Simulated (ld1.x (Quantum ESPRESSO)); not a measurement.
Transferability test, TM semilocal potential for ytterbium

ld1.x (Quantum ESPRESSO) 7.5 input, shortened:

```
&input
   title='Yb', zed=70., rel=1, dft='PBE', iswitch=3,
   config='[Xe] 4f14 5d0.5 6s1.5 6p0'
 /
 &inputp
   pseudotype=1, tm=.true., lloc=3,
   nlcc=.true., rcore=1.00
 /
4
5S  1  0   2.00   0.00  1.90  1.90  0.0
5P  2  1   6.00   0.00  1.95  1.95  0.0
5D  3  2   0.50   0.00  2.25  2.25  0.0
4F  4  3  14.00   0.00  1.20  1.20  0.0
 &test
   configts(1)='4f14 5s2 5p6 5d0.5 6s1.5 6p0'
 /
```

Occupied shells without a wave of their own: 6s. They enter only through the test configuration that unscreens the potential, and ld1.x also counts them in the model core charge.

Energies are relative to the spin-unpolarised reference configuration 4f14 5s2 5p6 5d0.5 6s1.5 6p0; without spin polarisation the order of configurations can differ from experiment. Not all tests gave a result: 1 of 7 tests not solved or not reliable. Left out of the table: 4f14 5s2 5p6 5d0 6s0 6p1 (solver errors, printed error -10.8 eV).

ld1.x takes every shell without a wave as core, so the model core holds the 6s electrons as well and exchange and correlation see them twice. This cancels in the reference configuration, but the file is broken for other ones, and its errors say nothing about a proper core correction.

```json
{"valence configuration": "4f14 5s2 5p6 5d0 6s2 6p0", "charge": "0", "ΔE all-electron (eV)": "-1.628", "error AE − PS (meV)": "+415"}
{"valence configuration": "4f14 5s2 5p6 5d0 6s1 6p0", "charge": "+1", "ΔE all-electron (eV)": "4.904", "error AE − PS (meV)": "-679"}
{"valence configuration": "4f14 5s2 5p6 5d0 6s0 6p0", "charge": "+2", "ΔE all-electron (eV)": "17.149", "error AE − PS (meV)": "-2704"}
{"valence configuration": "4f13 5s2 5p6 5d0 6s0 6p0", "charge": "+3", "ΔE all-electron (eV)": "43.735", "error AE − PS (meV)": "-4214"}
{"valence configuration": "4f13 5s2 5p6 5d1 6s1 6p0", "charge": "+1", "ΔE all-electron (eV)": "10.666", "error AE − PS (meV)": "-653"}
{"valence configuration": "4f14 5s2 5p6 5d1 6s1 6p0", "charge": "0", "ΔE all-electron (eV)": "1.631", "error AE − PS (meV)": "-417"}
```

These tests converged, but a pseudo level misses the all-electron one widely, so the file describes the atom poorly there or has found another state: 4f14 5s2 5p6 5d0 6s1 6p0: empty 6p by 3.9 eV; 4f14 5s2 5p6 5d0 6s0 6p0: empty 6p by 7.3 eV; 4f13 5s2 5p6 5d0 6s0 6p0: empty 6s by 4.1 eV.

The potential misses its own reference levels by up to 0.8 eV.

The calculation behind this took 3.2 s of wall time on one thread (processor not recorded).
